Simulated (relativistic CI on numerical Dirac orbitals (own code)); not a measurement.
These numbers are calculated, not measured: Dirac-Coulomb-Breit CI, orbitals from a KLI potential per configuration, model QED (radiative potential, 1s self-energy scaled to tabulated hydrogen-like ionisation energies up to Z = 110 and extrapolated), unscaled Slater integrals (own radial code, finite nucleus).

Configuration list (outside the closed core 1s2): 2s2 2p4, 2s 2p5, 2p6, 2s2 2p3 3s, 2s2 2p3 3p, 2s2 2p3 3d, 2p5 3s, 2s 2p4 3s, 2s2 2p3 4s, 2p5 3p, 2s2 2p2 3s2, 2s2 2p3 4p, 2p5 3d, 2s2 2p3 4d, 2s 2p4 3p, 2s2 2p3 4f, 2s2 2p2 3s 3p, 2s 2p4 3d, 2s2 2p3 5s, 2s2 2p2 3s 3d, 2s2 2p3 5p, 2s2 2p2 3p2, 2s2 2p3 5d, 2s2 2p3 5f, 2s2 2p3 5g, 2s2 2p2 3p 3d, 2s2 2p2 3d2, 2s 2p3 3s2, 2s 2p4 4s, 2s 2p3 3s 3p, 2s 2p4 4p, 2s 2p4 4d, 2s 2p3 3s 3d, 2s 2p4 4f, 2s 2p3 3p2, 2s 2p3 3p 3d. Levels of other configurations are missing.

At this charge energies of transitions that change n are usually good to better than 1 %, and those within a shell (Δn = 0) to a few per cent.

Outline of the computed level scheme of Og CXI. Lowest level of each configuration: 2s2 2p4 3P_2 at 0.0 eV; 2s 2p5 3P°_2 at 15775.4 eV; 2s2 2p3 3s 3P°_2 at 20211.2 eV; 2s2 2p3 3p 3D_2 at 20415.5 eV; 2s2 2p3 3d 3D°_2 at 24997.0 eV; 2s2 2p3 4s 3P°_2 at 31798.5 eV; 2p6 1S_0 at 31836.3 eV; 2s2 2p3 4p 3D_2 at 31878.1 eV; 2s2 2p3 4d 3D°_2 at 33739.2 eV.

Some strong electric-dipole decays among the lowest 42 levels: 2s2 2p3 3d 3D°_3 → 2s2 2p4 3P_2 (1.6e+16 s⁻¹); 2s2 2p3 3d 1P°_1 → 2s2 2p4 1S_0 (1.0e+16 s⁻¹); 2p6 1S_0 → 2s 2p5 1P°_1 (7.4e+15 s⁻¹); 2s2 2p3 3d 3D°_2 → 2s2 2p4 3P_2 (7.1e+15 s⁻¹); 2s2 2p3 4d 3D°_3 → 2s2 2p4 3P_2 (5.5e+15 s⁻¹); 2s 2p5 3P°_0 → 2s2 2p4 3P_1 (3.7e+15 s⁻¹); 2s2 2p3 4d 1P°_1 → 2s2 2p4 1S_0 (3.4e+15 s⁻¹); 2s 2p5 1P°_1 → 2s2 2p4 3P_2 (3.2e+15 s⁻¹).

LS names give the leading component of a level, which can be under half, so a name can repeat, a term be missing and a line seem to break the LS rules.

Run time: the run behind this took 5.4 s of wall time on one thread (processor not recorded).
